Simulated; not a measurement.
Calculated with an electronic-structure code (gas phase, PBE0-D4/def2-TZVP geometries, no zero-point term in ΔE). CCSD(T)/CBS adds triple-zeta CCSD(T) − MP2 to the extrapolated MP2 energy (def2 sets, frozen cores). This one scheme is used for every species. Functionals use def2-TZVPP. Elements past krypton have def2 core potentials. For Se, Sn outer-core shells are correlated without core-valence functions, which leaves a few kJ/mol of doubt a bond. Scalar relativity is left out up to krypton. Each species was taken in one conformer, which may not be the lowest.

Consider the ligand exchange at the Sn–Se bond: `[NH2][Sn]([F])([F])[SeH]` + CH₃OH → `C[O][Sn]([NH2])([F])[F]` + H₂Se.

Is it downhill or uphill in electronic energy at CCSD(T)/CBS, and by how much? (An estimate is asked.)

Computed: Uphill: ΔE = +0.63 eV.

What do these levels give: revPBE-D4, r2SCAN-D4, r2SCANh-D4, r2SCAN0-D4, CAM-B3LYP-D4, ωB97X-V, CCSD(T)/def2-SVP, MP2/def2-TZVPP, SCS-MP2/def2-TZVPP, MP2/def2-QZVPP, HF/CBS(def2), MP2/CBS(def2)? (Estimate.)

Computed: revPBE-D4 0.66, r2SCAN-D4 0.65, r2SCANh-D4 0.67, r2SCAN0-D4 0.70, CAM-B3LYP-D4 0.59, ωB97X-V 0.59, CCSD(T)/def2-SVP 0.55, MP2/def2-TZVPP 0.62, SCS-MP2/def2-TZVPP 0.57, MP2/def2-QZVPP 0.65, HF/CBS(def2) 0.61, MP2/CBS(def2) 0.68 eV.

Largest T1 diagnostic among the species: 0.014.

Leaving LDA and LC-ωPBE aside and taking each functional with its dispersion term where it has one, the values, not all of them listed here, spread over 0.16 eV, from B97M-V to HSE06-D4. From PBE to PBE0 (25 % exact exchange), in def2-TZVPP and without D4, ΔE moves by +0.03 eV.

Wall-clock times of runs on species here (3 to 11 atoms): revPBE-D4/def2-TZVPP single point (4 runs), 0.45 to 3.1 s each on 2 to 4 threads; B3LYP-D4/def2-TZVPP single point (4 runs), 0.81 to 8.5 s each on 2 to 4 threads; B97M-V/def2-TZVPP single point (4 runs), 2.3 to 15 s each on 2 to 4 threads; CCSD(T)/def2-QZVPP single point (2 runs), 7.5 to 87 s each on 2 threads. They ran on AMD EPYC 7R13 or AMD EPYC 9R45 (where recorded). Some hosts were shared with other jobs. The program was a development build.
